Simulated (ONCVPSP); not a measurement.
# Building the ONCV potential for At (PBE, scalar-relativistic).

The input file (ONCVPSP 4.0.1):

```
# ATOM AND REFERENCE CONFIGURATION
# atsym  z   nc   nv     iexc    psfile
  At 85.00   13    2        4      upf
#
#   n    l    f
    1    0    2.00
    2    0    2.00
    2    1    6.00
    3    0    2.00
    3    1    6.00
    3    2   10.00
    4    0    2.00
    4    1    6.00
    4    2   10.00
    4    3   14.00
    5    0    2.00
    5    1    6.00
    5    2   10.00
    6    0    2.00
    6    1    4.50
#
# PSEUDOPOTENTIAL AND OPTIMIZATION
# lmax
    2
#
#   l,   rc,      ep,       ncon, nbas, qcut
    0    1.35    0.00    4    7    5.20
    1    1.60    0.00    4    8    6.20
    2    1.65    0.36    5    9    6.10
#
# LOCAL POTENTIAL
# lloc, lpopt,  rc(5),   dvloc0
    4    5    0.95    0.00
#
# VANDERBILT-KLEINMAN-BYLANDER PROJECTORs
# l, nproj, debl
    0    3    0.70
    1    2    2.40
    2    2    1.70
#
# MODEL CORE CHARGE
# icmod, fcfact, rcfact
    0    0.00    0.00
#
# LOG DERIVATIVE ANALYSIS
# epsh1, epsh2, depsh
   -2.00    5.00    0.02
#
# OUTPUT GRID
# rlmax, drl
    6.00    0.01
#
# TEST CONFIGURATIONS
# ncnf
    4
# nvcnf
#   n    l    f
    2
    6    0    2.00
    6    1    5.00
#
    2
    6    0    2.00
    6    1    4.00
#
    2
    6    0    2.00
    6    1    3.00
#
    2
    6    0    2.00
    6    1    1.00
#
```

Command:

```bash
oncvpsp.x < At.dat > At.out
```

The program printed (shortened: citation, most of the input echo, consistency checks and plot data are left out):

```
[... start of the log left out ...]
    4    3   14.00    -7.3072677E+00
    5    0    2.00    -7.0141380E+00
    5    1    6.00    -4.4527514E+00
    5    2   10.00    -1.6149911E+00
    6    0    2.00    -8.6333864E-01
    6    1    4.50    -3.8407170E-01

Reference configufation results
  iterations    25
  all-electron total energy (Ha)   -2.28677687D+04

Begin loop to  construct optimized pseudo wave functions
and semi-local pseudopoentials for all angular momenta

WARNING wellstate: negative energy specified for n= 7 l=  0
WARNING scattering state with energy  0.25000000
WARNING will be used for the first projector

   Wellstate for l =  0  n =  7
     eigenvalue =   0.2500
     asymptotic potential =   0.7500
     half-point radius =  4.2319

   Wellstate for l =  0  n =  8
     eigenvalue =   0.9500
     asymptotic potential =   1.4500
     half-point radius =  5.0495

Calculating optimized projector #   1

 for l=   0

    Fraction of norm inside rc  0.151125
    Optimizing pswf for qcut=   5.20 a_B^-1,  ecut=  13.50 Ha

optimize: ERROR ps0norm > uunorm, code will stop
```

The run stopped because the continuity conditions at rc already need more norm inside rc than the all-electron wave has, so norm conservation cannot be met.

The run took about 0.28 s on one core of a shared server CPU.
